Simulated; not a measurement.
The multiplicity was assumed; other spin states weren't computed. def2 core potentials replace the inner electrons of Pt. The geometry has D4h symmetry (within 0.05 Å) and had no frequency check at the DFT level, so a distortion to lower symmetry isn't ruled out.

B3LYP has the VWN-RPA correlation part, as in Gaussian. 

Cartesian coordinates (Å):
```xyz
57

Pt     0.0000     0.0000    -0.0011
N      1.9982    -0.0004    -0.0003
N      2.3999     2.3989     0.0001
C      2.7951     1.1324     0.0003
C      2.7946    -1.1335     0.0002
C      4.1949     0.7081     0.0014
C      4.1946    -0.7099     0.0013
C      5.3945     1.4328     0.0026
C      5.3939    -1.4351     0.0024
C      6.5952     0.7056     0.0038
C      6.5949    -0.7084     0.0037
H      5.3804     2.5323     0.0027
H      5.3793    -2.5346     0.0024
H      7.5557     1.2429     0.0049
H      7.5551    -1.2462     0.0047
N      0.0004     1.9983    -0.0007
N     -2.3989     2.3999    -0.0007
C     -1.1324     2.7951    -0.0007
C      1.1335     2.7947    -0.0004
C     -0.7081     4.1949    -0.0005
C      0.7099     4.1946    -0.0004
C     -1.4328     5.3946    -0.0004
C      1.4351     5.3939    -0.0003
C     -0.7056     6.5952    -0.0004
C      0.7084     6.5949    -0.0004
H     -2.5323     5.3805    -0.0006
H      2.5346     5.3793    -0.0002
H     -1.2429     7.5557    -0.0004
H      1.2462     7.5551    -0.0002
N     -1.9982     0.0004    -0.0015
N     -2.3999    -2.3989    -0.0022
C     -2.7951    -1.1323    -0.0020
C     -2.7947     1.1336    -0.0010
C     -4.1949    -0.7081    -0.0018
C     -4.1946     0.7099    -0.0011
C     -5.3945    -1.4328    -0.0019
C     -5.3940     1.4350    -0.0005
C     -6.5952    -0.7057    -0.0013
C     -6.5949     0.7083    -0.0006
H     -5.3803    -2.5324    -0.0026
H     -5.3794     2.5346     0.0003
H     -7.5556    -1.2430    -0.0015
H     -7.5552     1.2461     0.0001
N     -0.0004    -1.9982    -0.0014
N      2.3989    -2.3999     0.0000
C      1.1324    -2.7951    -0.0007
C     -1.1336    -2.7946    -0.0018
C      0.7081    -4.1949    -0.0006
C     -0.7099    -4.1946    -0.0013
C      1.4328    -5.3945     0.0003
C     -1.4351    -5.3939    -0.0010
C      0.7056    -6.5952     0.0005
C     -0.7084    -6.5949    -0.0001
H      2.5323    -5.3804     0.0009
H     -2.5346    -5.3793    -0.0016
H      1.2430    -7.5556     0.0014
H     -1.2462    -7.5551     0.0001
```
Charge 0, spin multiplicity 1.

Problem. What charge on the central atom (Mulliken), vertical electron affinity (Delta-SCF), dipole moment, HOMO and total energy does B3LYP-D3(BJ)/def2-SVP // PBE-D3(BJ)/def2-SVP give?

Solution. 
```
Property                                       Result
--------------------------------------  -------------
charge on the central atom (Mulliken)          0.60 e
vertical electron affinity (Delta-SCF)        1.89 eV
dipole moment                                  0.00 D
HOMO                                         -5.32 eV
total energy                            -1785.6236 Ha
```
